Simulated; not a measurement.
Task: Md II, configuration [Xe] 4f14 5d10 5f13 6s1.75 6p6 7s1 6f0.25 (fractional occupations, a model configuration). Calculated with a radial shooting solver on a logarithmic mesh with Libxc functionals: Dirac Kohn-Sham, PBE, spin-unpolarised, spherical densities, finite nucleus; open shells fill j = l - 1/2 first; Fermi nuclear charge, rms radius 5.89 fm (estimated from 0.836 A^(1/3) + 0.57 fm). Some entries of the table are withheld. Estimate them.

orbital,occ.,eigenvalue (Ry),<r> (bohr)
1s1/2,2,-10714.15,0.01181
2s1/2,2,-2076.279,0.04866
2p1/2,2,-2012.108,0.03877
2p3/2,4,-1559.480,0.05031
3s1/2,2,-539.5369,0.1274
3p1/2,2,-509.3841,0.1188
3p3/2,4,-402.5753,0.1394
3d3/2,4,-355.1152,0.1196
3d5/2,6,-334.7547,0.1255
4s1/2,2,-144.9364,0.2746
4p1/2,2,-130.7912,0.2712
4p3/2,4,-101.6683,0.3103
4d3/2,4,-79.35235,0.3037
4d5/2,6,-74.21184,0.3148
4f5/2,6,-44.80361,0.2970
4f7/2,8,-43.36718,0.3023
5s1/2,2,-33.84196,0.5569
5p1/2,2,-27.94660,0.5726
5p3/2,4,-20.34661,0.6547
5d3/2,4,(1),0.7142
5d5/2,6,(2),0.7422
6s1/2,1.75,-5.20319,1.231
6p1/2,2,-3.44317,(3)
6p3/2,4,-2.28730,(4)
5f5/2,6,-1.16978,1.057
5f7/2,7,-1.01098,1.099
7s1/2,1,-0.80355,3.353
6f5/2,0.25,-0.12907,11.20
6f7/2,0,-0.12892,11.23

Result: 
(1) 5d3/2 eigenvalue (Ry): -11.72035
(2) 5d5/2 eigenvalue (Ry): -10.60100
(3) 6p1/2 <r> (bohr): 1.370
(4) 6p3/2 <r> (bohr): 1.654

Timing: the calculation behind this needed 0.23 s on one thread (processor not recorded).
